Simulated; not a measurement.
Calculation: all-electron SC-NEVPT2@CASSCF(2e,2o)/aug-cc-pVTZ // PBE0-D3(BJ)/def2-TZVPD.

Input:
```yaml
crystal:
  periodic: [false, false, false]
  atoms:
    - { symbol: O, position_ang: [-1.043, 0.746008, 0.791229] }
    - { symbol: C, position_ang: [-1.125006, -0.087613, -0.139608] }
    - { symbol: Al, position_ang: [0.483057, -0.732304, -1.082043] }
    - { symbol: O, position_ang: [1.993518, -0.039127, -0.502373] }
    - { symbol: H, position_ang: [-2.136672, -0.464513, -0.431817] }
    - { symbol: H, position_ang: [1.828099, 0.577546, 0.216713] }
basis:
  gaussian: { orbitals: aug-cc-pVTZ }
correlation:
  method: sc_nevpt2
  active_space: { window: { electrons: 2, orbitals: 2 } }
total_charge: -1
magnetization:
  spin_polarized: false
  initial_magnetization: 2
```

Output:

```
Functional definition: HF
1399 factors; integrals over basis functions are off by at most 8.5e-4 eV
mean field evaluation 1: about -11718.8008 eV, gradient 2.7e1 eV
mean field evaluation 2: about -11718.8060 eV, gradient 2.7e1 eV
mean field evaluation 4: about -11721.0669 eV, gradient 4.8e0 eV
mean field evaluation 8: about -11721.5836 eV, gradient 1.6e0 eV
mean field evaluation 16: about -11721.6801 eV, gradient 3.5e-3 eV
mean field evaluation 32: about -11721.6831 eV, gradient 2.7e-1 eV
mean field evaluation 64: about -11721.6731 eV, gradient 3.4e-1 eV
mean field evaluation 96: about -11721.6801 eV, gradient 1.0e-5 eV
mean field -11721.68011680 eV, -430.7637990521 hartree, gradient 9.1e-6 eV, S^2 2.000000; 5 other end points of the search recorded, 0 dependent functions left out
reference -11721.68011680 eV, -430.7637990521 hartree; 20, 18 occupied and 214, 216 virtual orbitals, 1399 factors
state -11721.68011680 eV, -430.7637990521 hartree
state -11721.68011680 eV, -430.7637990521 hartree; corrected -11741.10873217 eV, -431.4777874981 hartree
Total energy: -11741.10873217 eV, -431.4777874981 hartree
```
